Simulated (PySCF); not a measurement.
## `O=C[C@H]1CCC[Si@H]1F`, C₅H₉FOSi

Molfile (atoms numbered from 1):
```
C5H9FOSi
     RDKit          3D

 17 17  0  0  0  0  0  0  0  0999 V2000
    3.3224   -0.2066   -0.2334 O   0  0  0  0  0  0  0  0  0  0  0  0
    2.2783   -0.0601    0.3464 C   0  0  0  0  0  0  0  0  0  0  0  0
    0.9507   -0.4566   -0.1681 C   0  0  1  0  0  0  0  0  0  0  0  0
   -0.0774   -0.8224    0.9065 C   0  0  0  0  0  0  0  0  0  0  0  0
   -1.4749   -0.6908    0.3023 C   0  0  0  0  0  0  0  0  0  0  0  0
   -1.5803    0.6871   -0.3641 C   0  0  0  0  0  0  0  0  0  0  0  0
    0.1382    1.0157   -1.1067 Si  0  0  1  0  0  4  0  0  0  0  0  0
    0.7012    2.4305   -0.5653 F   0  0  0  0  0  0  0  0  0  0  0  0
    2.2434    0.4419    1.3349 H   0  0  0  0  0  0  0  0  0  0  0  0
    1.0784   -1.2796   -0.8746 H   0  0  0  0  0  0  0  0  0  0  0  0
    0.0192   -0.1300    1.7468 H   0  0  0  0  0  0  0  0  0  0  0  0
    0.0932   -1.8329    1.2819 H   0  0  0  0  0  0  0  0  0  0  0  0
   -1.6136   -1.4701   -0.4497 H   0  0  0  0  0  0  0  0  0  0  0  0
   -2.2426   -0.8219    1.0658 H   0  0  0  0  0  0  0  0  0  0  0  0
   -1.8042    1.4454    0.3886 H   0  0  0  0  0  0  0  0  0  0  0  0
   -2.3959    0.7078   -1.0830 H   0  0  0  0  0  0  0  0  0  0  0  0
    0.3570    1.0544   -2.5383 H   0  0  0  0  0  0  0  0  0  0  0  0
  1  2  2  0
  2  3  1  0
  3  4  1  0
  4  5  1  0
  5  6  1  0
  6  7  1  0
  7  8  1  0
  7  3  1  0
  2  9  1  0
  3 10  1  6
  4 11  1  0
  4 12  1  0
  5 13  1  0
  5 14  1  0
  6 15  1  0
  6 16  1  0
  7 17  1  6
M  END
```

The calculation used TDDFT CAM-B3LYP/def2-SVPD circular dichroism and optical rotation, one conformer, gas phase in PySCF. Geometry: GFN2-xTB.

The molecule is flexible and this is one conformer; a measurement averages over conformers. States above about 8.8 eV (minus the energy of the highest occupied orbital) lie near or above the ionisation threshold and depend on the basis.

(1) What are the CIP labels of the stereocentres?

(2) List the lowest 16 singlet excitations with oscillator and rotatory strengths.

Results:

(1) C3 R, Si7 R.

(2) Rotatory strengths R in 10⁻⁴⁰ esu² cm², velocity form and length form (origin at the centre of mass); f in length form.
| state | E (eV) | λ (nm) | f | R (velocity) | R (length) | main |
| --- | --- | --- | --- | --- | --- | --- |
| 1 | 4.32 | 287 | 0.001 | -20.4 | -21.1 | HOMO→LUMO 0.86 |
| 2 | 6.87 | 180 | 0.109 | -14.7 | -14.7 | HOMO−1→LUMO 0.61, HOMO→LUMO+2 0.20 |
| 3 | 7.07 | 175 | 0.038 | +20.6 | +20.4 | HOMO→LUMO+2 0.37, HOMO−1→LUMO 0.26 |
| 4 | 7.51 | 165 | 0.005 | -23.2 | -23.0 | HOMO→LUMO+1 0.38, HOMO−1→LUMO+1 0.15 |
| 5 | 7.69 | 161 | 0.061 | -14.0 | -13.0 | HOMO→LUMO+3 0.48, HOMO→LUMO+4 0.16 |
| 6 | 7.72 | 161 | 0.050 | +6.6 | +6.9 | HOMO→LUMO+1 0.18, HOMO−1→LUMO+2 0.16 |
| 7 | 7.89 | 157 | 0.002 | -5.2 | -4.0 | HOMO−2→LUMO 0.45, HOMO→LUMO+5 0.13 |
| 8 | 8.04 | 154 | 0.003 | +12.3 | +12.9 | HOMO−1→LUMO+1 0.36, HOMO→LUMO+4 0.12 |
| 9 | 8.22 | 151 | 0.040 | -1.6 | -1.6 | HOMO−1→LUMO+2 0.44, HOMO−1→LUMO+1 0.15 |
| 10 | 8.39 | 148 | 0.013 | -38.4 | -38.9 | HOMO−3→LUMO 0.41, HOMO−5→LUMO 0.37 |
| 11 | 8.43 | 147 | 0.039 | -27.4 | -25.8 | HOMO−1→LUMO+3 0.43, HOMO→LUMO+4 0.17 |
| 12 | 8.49 | 146 | 0.004 | -18.5 | -19.4 | HOMO→LUMO+5 0.27, HOMO→LUMO+7 0.16 |
| 13 | 8.51 | 146 | 0.010 | +21.5 | +20.1 | HOMO→LUMO+4 0.20, HOMO−2→LUMO+1 0.12 |
| 14 | 8.63 | 144 | 0.008 | +15.4 | +14.9 | HOMO−1→LUMO+3 0.25, HOMO−2→LUMO+1 0.14 |
| 15 | 8.78 | 141 | 0.007 | +8.7 | +8.0 | HOMO−3→LUMO 0.34, HOMO−5→LUMO 0.18 |
| 16 | 8.90 | 139 | 0.020 | +15.0 | +14.4 | HOMO→LUMO+7 0.46, HOMO→LUMO+6 0.11 |

Among the states computed, the strongest CD band (largest |R|) is state 10. The largest dissymmetry factor in size, g = 4R/(D+G), with D and G the electric and magnetic dipole strengths, is -0.13 for state 1 (velocity form, f = 0.001), among bands with |R| over 0.5. The mirror image has the same energies and oscillator strengths and all R with the opposite sign.

The PySCF run behind this (17 atoms in its input) took 2.7 min of wall time on one thread of Arm Neoverse V1, with a peak memory of 1.1 GiB. The host was shared, so the time is rough.
